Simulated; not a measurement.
Results of a calculation; reference values are marked as such.
Exchange energies: the exact (Fock) value of the Kohn-Sham orbitals and density-functional approximations, as 100 (|E| - |E exact|)/|E exact|, negative where the magnitude is too small. Species: Mt4+ [Rn] 5f14 6d5; Hg [Hg]; At2+ [Hg] 6p3; Mo [Kr] 4d5 5s1. Level of theory: non-relativistic Kohn-Sham, exchange-only PBE, spin-polarised, spherical densities, point nucleus (a radial shooting solver on a logarithmic mesh with Libxc functionals). Every spin shell is full or empty, so the densities are truly spherical. Functionals are evaluated on that one density, not self-consistently.

| functional | Mt4+ | Hg | At2+ | Mo |
|---|---|---|---|---|
| exact (hartree) | -568.665 | -344.986 | -379.722 | -119.742 |
| LDA | -3.33 | -3.77 | -3.73 | -5.17 |
| B88 | +0.02 | +0.09 | +0.03 | +0.08 |
| PBEsol | -1.61 | -1.77 | -1.79 | -2.37 |
| revPBE | -0.29 | -0.23 | -0.29 | -0.22 |
| RPBE | -0.26 | -0.20 | -0.26 | -0.16 |
| PW86 | -0.51 | -0.36 | -0.44 | -0.04 |
| WC | -0.57 | -0.59 | -0.64 | -0.88 |
| AM05 | -3.18 | -3.58 | -3.55 | -4.78 |
| SOGGA | -1.62 | -1.77 | -1.79 | -2.38 |
| EV93 | -0.60 | -0.49 | -0.56 | -0.14 |
| APBE | +0.16 | +0.28 | +0.20 | +0.40 |
| SCAN | -0.05 | +0.08 | +0.02 | +0.25 |
| r2SCAN | -0.26 | -0.16 | -0.21 | -0.03 |
| MS2 | -0.71 | -0.64 | -0.70 | -0.47 |
| TASK | -1.61 | -1.81 | -1.79 | -2.31 |

Cost: 4 timed runs behind this needed 0.29 to 0.49 s of wall time each, on one thread (processor not recorded).
